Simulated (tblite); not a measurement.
Parent: `[CH3:1][CH2:2][NH:3][C:4](=[O:5])[C@@H:6]1[CH2:7][CH2:8][SiH2:9]1` with C1–C2–N3–C4 110°, C2–N3–C4–O5 8°, N3–C4–C6–C7 -162°, C4–C6–C7–C8 -125°, C6–C7–C8–Si9 10°, C7–C8–Si9–C6 -8°, C4–C6–Si9–C8 125°, C6H13NOSi.

Computed geometry: GFN2-xTB, gas phase. One conformer each, not checked by frequencies here.

```tsv
coordinate of the parent	value
C1–C2	1.526 Å
C2–N3	1.445 Å
N3–C4	1.360 Å
C4=O5	1.216 Å
C4–C6	1.495 Å
C6–C7	1.540 Å
C7–C8	1.543 Å
C8–Si9	1.906 Å
C6–Si9	1.931 Å
C1–C2–N3	111.7°
C2–N3–C4	122.7°
N3–C4–O5	122.2°
N3–C4–C6	114.2°
O5–C4–C6	123.6°
C4–C6–C7	114.5°
C4–C6–Si9	113.1°
C7–C6–Si9	90.2°
C6–C7–C8	100.8°
C7–C8–Si9	91.1°
C6–Si9–C8	76.5°
```

**Question.** How does the shared frame change in `[CH3:1][SiH2:2][NH:3][C:4](=[O:5])[C@@H:6]1[CH2:7][CH2:8][SiH2:9]1` with C1–Si2–N3–C4 179°, Si2–N3–C4–O5 0°, N3–C4–C6–C7 -162°, C4–C6–C7–C8 -123°, C6–C7–C8–Si9 8°, C7–C8–Si9–C6 -7°, C4–C6–Si9–C8 124°, C5H13NOSi2? Atoms pair as N3 = N3, C4 = C4, O5 = O5, C6 = C6, C7 = C7, C8 = C8, Si9 = Si9 (parent first).

**Answer.** 
```tsv
parent	relative	value in the relative	change
N3–C4	N3–C4	1.353 Å	-0.007
C4=O5	C4=O5	1.222 Å	+0.006
C4–C6	C4–C6	1.482 Å	-0.013
C6–C7	C6–C7	1.540 Å	0.000
C7–C8	C7–C8	1.544 Å	+0.001
C8–Si9	C8–Si9	1.907 Å	+0.001
C6–Si9	C6–Si9	1.934 Å	+0.003
N3–C4–O5	N3–C4–O5	117.6°	-4.6
N3–C4–C6	N3–C4–C6	118.1°	+3.9
O5–C4–C6	O5–C4–C6	124.2°	+0.6
C4–C6–C7	C4–C6–C7	114.7°	+0.2
C4–C6–Si9	C4–C6–Si9	112.5°	-0.6
C7–C6–Si9	C7–C6–Si9	90.3°	+0.1
C6–C7–C8	C6–C7–C8	101.0°	+0.2
C7–C8–Si9	C7–C8–Si9	91.2°	+0.1
C6–Si9–C8	C6–Si9–C8	76.6°	+0.1
```

Of the parent's bonds, C4–C6 changes most (-0.013 Å). Bonds of the relative outside the shared frame: C1–Si2 1.899, Si2–N3 1.752 Å. Point group C1 → C1.

**Question.** How does the shared frame change in `[CH3:1][CH2:2][NH:3][C:4](=[O:5])[C@H:6]1[CH2:7][SiH2:8][SiH2:9]1` with C1–C2–N3–C4 -108°, C2–N3–C4–O5 -5°, N3–C4–C6–C7 142°, C4–C6–C7–Si8 75°, C6–C7–Si8–Si9 24°, C7–Si8–Si9–C6 -19°, C4–C6–Si9–Si8 -87°, C5H13NOSi2? Atoms pair as C1 = C1, C2 = C2, N3 = N3, C4 = C4, O5 = O5, C6 = C6 (parent first).

**Answer.** 
```json
{"parent": "C1–C2", "relative": "C1–C2", "value in the relative": "1.525 Å", "change": "-0.001"}
{"parent": "C2–N3", "relative": "C2–N3", "value in the relative": "1.445 Å", "change": "0.000"}
{"parent": "N3–C4", "relative": "N3–C4", "value in the relative": "1.350 Å", "change": "-0.010"}
{"parent": "C4=O5", "relative": "C4=O5", "value in the relative": "1.229 Å", "change": "+0.013"}
{"parent": "C4–C6", "relative": "C4–C6", "value in the relative": "1.477 Å", "change": "-0.018"}
{"parent": "C1–C2–N3", "relative": "C1–C2–N3", "value in the relative": "111.9°", "change": "+0.2"}
{"parent": "C2–N3–C4", "relative": "C2–N3–C4", "value in the relative": "122.9°", "change": "+0.2"}
{"parent": "N3–C4–O5", "relative": "N3–C4–O5", "value in the relative": "122.1°", "change": "-0.1"}
{"parent": "N3–C4–C6", "relative": "N3–C4–C6", "value in the relative": "117.8°", "change": "+3.6"}
{"parent": "O5–C4–C6", "relative": "O5–C4–C6", "value in the relative": "120.0°", "change": "-3.6"}
```

Of the parent's bonds, C4–C6 changes most (-0.018 Å). Bonds of the relative outside the shared frame: C6–C7 1.538, C7–Si8 1.922, Si8–Si9 2.333, C6–Si9 1.955 Å. Point group C1 → C1.

**Question.** How does the shared frame change in `[CH3:1][CH2:2][NH:3][C:4](=[O:5])[CH:6]1[SiH2:7][CH2:8][SiH2:9]1` with C1–C2–N3–C4 110°, C2–N3–C4–O5 5°, N3–C4–C6–Si7 110°, C4–C6–Si7–C8 102°, C6–Si7–C8–Si9 7°, Si7–C8–Si9–C6 -7°, C4–C6–Si9–C8 -103°, C5H13NOSi2? Atoms pair as C1 = C1, C2 = C2, N3 = N3, C4 = C4, O5 = O5, C6 = C6 (parent first).

**Answer.** 
```tsv
parent	relative	value in the relative	change
C1–C2	C1–C2	1.526 Å	0.000
C2–N3	C2–N3	1.444 Å	-0.001
N3–C4	N3–C4	1.358 Å	-0.002
C4=O5	C4=O5	1.224 Å	+0.008
C4–C6	C4–C6	1.474 Å	-0.021
C1–C2–N3	C1–C2–N3	111.9°	+0.2
C2–N3–C4	C2–N3–C4	122.9°	+0.2
N3–C4–O5	N3–C4–O5	121.9°	-0.3
N3–C4–C6	N3–C4–C6	116.7°	+2.5
O5–C4–C6	O5–C4–C6	121.3°	-2.3
```

Of the parent's bonds, C4–C6 changes most (-0.021 Å). Bonds of the relative outside the shared frame: C6–Si7 1.935, Si7–C8 1.909, C8–Si9 1.920, C6–Si9 1.929 Å. Point group C1 → C1.

Run times: 4 timed runs behind this (GFN2-xTB geometry optimisation; inputs of 22 atoms) took 0.9 to 3 s of wall time each, on one thread of various Arm Neoverse processors. The hosts were shared with other jobs.
